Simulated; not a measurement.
Species: Pa XXIX. Configuration: [Kr] 4d10 4f14 5s2 5p1.

Calculated with a radial shooting solver on a logarithmic mesh with Libxc functionals: scalar-relativistic Kohn-Sham, SCAN, spin-polarised, spherical densities, finite nucleus; open shells are filled with parallel spins first (spin-orbit coupling, left out, can overturn this in heavy ions); meta-GGA in the generalised Kohn-Sham scheme; Fermi nuclear charge, rms radius 5.6995 fm.

Energy parts (eV):
part                       energy
total                  -730881.04
kinetic                 856118.11
electron-nucleus      -1797814.32
Hartree                 222645.09
exchange-correlation    -11829.93

Orbitals (lengths in bohr, moments of r in powers of bohr; <r^-3> diverges for s and p1/2; r(max) is where P^2 peaks):
| orbital | occ. | eigenvalue (eV) | <r^-3> | r(max) | <r^2> |
|---|---|---|---|---|---|
| 1s up | 1 | -113792.3 | - | 0.008288 | 0.0002701 |
| 1s down | 1 | -113791.9 | - | 0.008288 | 0.0002701 |
| 2s up | 1 | -21847.67 | - | 0.04908 | 0.004035 |
| 2s down | 1 | -21847.46 | - | 0.04908 | 0.004035 |
| 2p up | 3 | -18352.62 | 45410 | 0.04183 | 0.003587 |
| 2p down | 3 | -18352.30 | 45410 | 0.04183 | 0.003587 |
| 3s up | 1 | -6065.580 | - | 0.1387 | 0.02577 |
| 3s down | 1 | -6065.325 | - | 0.1387 | 0.02577 |
| 3p up | 3 | -5087.422 | 11010 | 0.1411 | 0.02751 |
| 3p down | 3 | -5087.131 | 11010 | 0.1411 | 0.02751 |
| 3d up | 5 | -4222.474 | 1234 | 0.1155 | 0.02290 |
| 3d down | 5 | -4222.145 | 1234 | 0.1155 | 0.02290 |
| 4s up | 1 | -2078.009 | - | 0.3086 | 0.1180 |
| 4s down | 1 | -2077.688 | - | 0.3087 | 0.1180 |
| 4p up | 3 | -1754.155 | 2929 | 0.3285 | 0.1362 |
| 4p down | 3 | -1753.893 | 2927 | 0.3286 | 0.1361 |
| 4d up | 5 | -1422.019 | 302.8 | 0.3308 | 0.1468 |
| 4d down | 5 | -1421.570 | 302.9 | 0.3309 | 0.1466 |
| 4f up | 7 | -1070.995 | 68.80 | 0.2864 | 0.1415 |
| 4f down | 7 | -1070.347 | 68.91 | 0.2864 | 0.1411 |
| 5s up | 1 | -958.2812 | - | 0.6189 | 0.4421 |
| 5s down | 1 | -953.1231 | - | 0.6178 | 0.4407 |
| 5p up | 1 | -842.0843 | 901.4 | 0.6706 | 0.5168 |

The highest occupied level is 5p up at -842.08 eV. The electron density at the nucleus is 6.297e+06 e/bohr^3 (large components only). The density falls to 0.001 e/bohr^3 at r = 1.41 bohr.

Empty levels of this run are not shown, since the potential may be unsettled where no density lies.

Time and hardware: the calculation behind this took 0.18 s of wall time on one thread (processor not recorded).
